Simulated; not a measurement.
Harmonic frequencies (cm⁻¹) at PBE0-D4/def2-TZVP from the program: 68, 207, 212, 324, 369, 406, 452, 542, 581, 634, 701, 956, 1019, 1024, 1319, 2195, 2213, 3113.

**Question.** Which molecule is it?
A. `F[SiH]1[AlH][SiH2]1`
B. `O[Si]1(Cl)C=N1`
C. `F[CH]1S[SiH2][Zn]1`
D. `N/C=C(/F)S`

**Answer.** C.

Wall times of runs on species here: PBE0-D4/def2-TZVP vibrational analysis (4 runs), 65 s to 3.3 min each. They ran on 2 to 4 threads of various AMD EPYC, Arm Neoverse and Intel Xeon processors. Shared hosts; development build.
